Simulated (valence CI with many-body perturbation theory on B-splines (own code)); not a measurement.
# Ds¹⁰³⁺: magnetic and hyperfine properties of the levels

Computed by relativistic CI+MBPT: five valence electrons over a frozen Dirac-Fock core [He], a basis of 9 s, 9 p, 8 d, 6 f, 3 g, 1 h functions for each j, with the one-electron correlation potential Σ1 (screened to all orders), the two-electron term Σ2, the three-electron term Σ3, Breit, model QED; selected single and double excitations, second order for the rest (own B-spline code, finite nucleus).

The last digits are not significant, and no measured levels were compared; by estimate large intervals hold to a few tenths of a per cent, small ones and those within an open d or f shell to about a per cent. Among the levels kept, up to 1700 cm⁻¹ of a level comes from second order outside the variational space, and about a tenth of that is noise between levels of different J, which matters for small intervals.

A/g_I is the dipole constant over the nuclear g factor μ/I (μ in nuclear magnetons, uniformly magnetised nucleus), B/Q the quadrupole constant per barn. Both hold the static response of the core; the bare values leave it out. Large factors of s and p1/2 electrons are usually good to 5 to 10 %; those of open d and f shells near neutrality can be off by tens of per cent, and small factors of p3/2, d and f electrons come from cancelling terms and can be off by a factor of two or in sign, in half-filled shells by more. B is blank for J = 1/2, where it vanishes, and for nearly pure S terms. Energies count from the lowest level.

Levels are named by their leading jj configuration (3d3/2^4 stands for four electrons in 3d with j = 3/2), which in mixed levels can hold well under half, so a name can repeat and another be missing. Letters in brackets count levels of one name in rising energy.

```csv
Level,E (eV),g,A/g_I (MHz),A/g_I bare,B/Q (MHz/b),B/Q bare
(2s^2 2p1/2^2 2p3/2) J=3/2,0,1.254,3120000,3180000,6780000,6790000
(2s^2 2p1/2 2p3/2^2) J=3/2,10053,1.395,-1.45e+07,-1.44e+07,147000,147000
(2s^2 2p1/2 2p3/2^2) J=5/2,10066,1.107,2.08e+07,2.08e+07,-6310,-6330
(2s^2 2p1/2 2p3/2^2) J=1/2,10177,0.531,9.15e+07,9.14e+07,,
(2s 2p1/2^2 2p3/2^2) J=5/2,10677,1.379,4.74e+07,4.70e+07,347000,347000
(2s 2p1/2^2 2p3/2^2) J=1/2,10873,1.882,2.25e+08,2.22e+08,,
(2s 2p1/2^2 2p3/2^2) J=3/2,10877,1.127,-4.13e+07,-4.07e+07,-295000,-295000
(2s^2 2p1/2^2 3s) J=1/2,18473,1.951,6.46e+07,6.41e+07,,
(2s^2 2p1/2^2 3p1/2) J=1/2,18663,0.610,2.81e+07,2.81e+07,,
(2s^2 2p3/2^3) J=3/2,20297,1.248,3170000,3230000,-6980000,-6990000
(2s 2p1/2 2p3/2^3) J=3/2 [a],20811,1.556,4.60e+07,4.55e+07,-5280000,-5290000
(2s 2p1/2 2p3/2^3) J=5/2,20847,1.228,6.54e+07,6.50e+07,-7230000,-7240000
(2s 2p1/2 2p3/2^3) J=3/2 [b],20993,0.932,1680000,2000000,-2680000,-2680000
(2s 2p1/2 2p3/2^3) J=1/2,20997,1.291,-1.01e+08,-9.98e+07,,
(2s^2 2p1/2^2 3p3/2) J=3/2,21640,1.298,994000,1020000,2270000,2270000
(2p1/2^2 2p3/2^3) J=3/2,21687,1.251,2990000,3140000,-6850000,-6860000
(2s^2 2p1/2^2 3d3/2) J=3/2,21781,0.762,558000,558000,422000,424000
(2s^2 2p1/2^2 3d5/2) J=5/2,22390,1.167,179000,179000,388000,389000
(2s^2 2p1/2^2 4s) J=1/2,28026,1.975,2.59e+07,2.58e+07,,
(2s^2 2p1/2^2 4p1/2) J=1/2,28098,0.636,1.15e+07,1.15e+07,,
(2s^2 2p1/2 2p3/2 3s) J=3/2 [a],28580,1.613,5110000,5040000,4520000,4530000
(2s^2 2p1/2 2p3/2 3s) J=5/2,28591,1.248,3.33e+07,3.32e+07,6790000,6800000
(2s^2 2p1/2 2p3/2 3s) J=1/2,28598,1.256,-4.70e+07,-4.67e+07,,
(2s^2 2p1/2 2p3/2 3s) J=3/2 [b],28606,0.887,2.13e+07,2.14e+07,3760000,3760000
(2s^2 2p1/2 2p3/2 3p1/2) J=1/2,28760,1.700,-3.48e+07,-3.46e+07,,
(2s^2 2p1/2 2p3/2 3p1/2) J=3/2 [a],28762,1.071,1.66e+07,1.66e+07,1330000,1330000
(2s^2 2p1/2 2p3/2 3p1/2) J=5/2,28767,0.981,2.59e+07,2.59e+07,6750000,6760000
(2s^2 2p1/2 2p3/2 3p1/2) J=3/2 [b],28880,1.250,5070000,5120000,6850000,6850000
(2s 2p1/2^2 2p3/2 3s) J=5/2,29139,1.520,5.99e+07,5.94e+07,6840000,6850000
(2s 2p1/2^2 2p3/2 3s) J=3/2 [a],29194,1.349,6.50e+07,6.45e+07,3360000,3360000
(2s 2p1/2^2 2p3/2 3s) J=1/2,29316,0.803,-9.15e+07,-9.05e+07,,
(2s^2 2p1/2^2 4p3/2) J=3/2,29329,1.320,1930000,1930000,1060000,1070000
(2s 2p1/2^2 2p3/2 3p1/2) J=5/2,29338,1.253,5.25e+07,5.21e+07,6780000,6790000
(2s 2p1/2^2 2p3/2 3s) J=3/2 [b],29342,1.326,-2.27e+07,-2.23e+07,5020000,5030000
(2s 2p1/2^2 2p3/2 3p1/2) J=3/2 [a],29346,1.575,6.58e+07,6.53e+07,4660000,4660000
(2s^2 2p1/2^2 4d3/2) J=3/2,29378,0.780,60800,63500,230000,230000
(2s 2p1/2^2 2p3/2 3p1/2) J=1/2,29502,1.247,-7.93e+07,-7.84e+07,,
(2s 2p1/2^2 2p3/2 3p1/2) J=3/2 [b],29503,0.927,-2.66e+07,-2.61e+07,3690000,3690000
(2s^2 2p1/2^2 4d5/2) J=5/2,29640,1.182,84800,84700,176000,176000
(2s^2 2p1/2^2 4f5/2) J=5/2,29660,0.838,59300,59300,54400,54600
```

Cost: the calculation behind this took 3.2 min (wall time) on one thread of Intel Xeon Platinum 8375C (Ice Lake). The host was shared, so the time is rough.
